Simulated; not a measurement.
A set of 12 reactions (ligand exchange), with CCSD(T)/CBS values in kJ/mol:

```csv
reaction,ΔE
`C[B](Cl)[GeH3]` + H₂Se → `CB(Cl)[SeH]` + GeH₄,-82.3
`O[SiH](O)[SiH2]Cl` + `O[Si](O)(F)F` → `O[SiH](O)O[Si](O)(F)F` + `[SiH3]Cl`,-161.2
`F[SiH](F)O[SiH3]` + `OB[SiH3]` → `[SiH3]BO[SiH3]` + `O[SiH](F)F`,22.2
`[CH3][GaH2]` + H₂S → `[SH][GaH2]` + CH₄,-120.2
`BC(=C)C[SiH3]` + `OCS[SiH3]` → `[SiH3]OCS[SiH3]` + `BC(=C)C`,-85.7
`O[SiH](O)/C=C/[SiH3]` + `CNC` → `CN(C)[SiH](O)O` + `C=C[SiH3]`,-69.6
`CO[SiH](C)C` + `BO` → `BO[SiH](C)C` + CH₃OH,4.0
`F[SiH2][BH][SnH3]` + `C[SiH2]N` → `C[SiH2][NH][SnH3]` + `B[SiH2]F`,-3.3
`CB(O)[SiH2][SiH3]` + `[NH2][GeH3]` → `[SiH3][SiH2][NH][GeH3]` + `CBO`,-68.7
`[OH][Mg][Cl]` + H–F → `[OH][Mg][F]` + HCl,24.7
`CBC#CCC` + `OCO` → `CBOCO` + `C#CCC`,-81.9
`F[SiH]([SiH3])C[SiH3]` + H₂S → `F[SiH]([SiH3])S` + `C[SiH3]`,-56.7
```

Computed with an electronic-structure code on PBE0-D4/def2-TZVP structures; ΔE is electronic, products minus reactants. CCSD(T)/CBS is the MP2 limit (def2-TZVPP, def2-QZVPP) plus CCSD(T) − MP2 in def2-TZVPP, frozen cores. This one scheme is used for every species. Functionals use def2-TZVPP. def2 core potentials past Kr. For Ga, Ge, Mg, Se, Sn outer-core shells are correlated without core-valence functions, which leaves a few kJ/mol of doubt a bond. Scalar relativity is left out up to krypton. Each species was taken in one conformer, which may not be the lowest.

Q: Give the mean, mean absolute and largest difference (level minus CCSD(T)/CBS, kJ/mol) for: PBE-D4, r2SCAN-D4, B2PLYP, PBE, r2SCAN, HF/def2-TZVPP, MP2/def2-TZVPP, SCS-MP2/def2-TZVPP, CCSD/def2-TZVPP, CCSD(T)/def2-TZVPP, MP2/def2-QZVPP, HF/CBS(def2), MP2/CBS(def2), CCSD/CBS(def2). (Best estimate.)

A: The calculation gave: 
```csv
level,mean,mean absolute,largest
PBE-D4,7.1,9.7,27.1
r2SCAN-D4,1.5,4.5,8.8
B2PLYP,-1.7,2.7,-6.0
PBE,7.3,10.8,29.0
r2SCAN,1.5,4.8,8.7
HF/def2-TZVPP,-6.2,8.6,-22.3
MP2/def2-TZVPP,-2.6,3.1,-8.3
SCS-MP2/def2-TZVPP,-3.6,3.9,-8.9
CCSD/def2-TZVPP,-0.7,2.1,-5.3
CCSD(T)/def2-TZVPP,-0.2,1.2,-2.7
MP2/def2-QZVPP,-2.8,3.2,-8.2
HF/CBS(def2),-7.2,9.0,-23.6
MP2/CBS(def2),-2.4,3.0,-7.8
CCSD/CBS(def2),-0.6,1.3,-3.4
```

The largest T1 diagnostic in the set is 0.014, for `OB[SiH3]` (customary mark 0.02).

CCSD(T)/CBS is a level of theory with its own doubt, and the functionals carry their triple-zeta basis error, so these figures describe this set and don't rank the functionals.

Wall times of runs on species here (2 to 15 atoms): PBE-D4/def2-TZVPP single point (47 runs), 0.2 to 63 s each on 2 to 4 threads, plus one NVIDIA H100 GPU for 4 of the runs; r2SCAN-D4/def2-TZVPP single point (47 runs), 0.45 to 48 s each on 2 to 4 threads, plus one NVIDIA H100 GPU for 4 of the runs; MP2/def2-QZVPP single point (34 runs), 3.6 to 90 s each on 2 to 4 threads, plus one NVIDIA H100 GPU for 5 of the runs; PBE0-D4/def2-TZVP vibrational analysis (37 runs), 1.2 s to 3.8 min each on 2 to 4 threads. They ran on various AMD EPYC, Arm Neoverse and Intel Xeon processors (where recorded). Some hosts and some GPUs were shared, so the times are rough. The program was a development build.
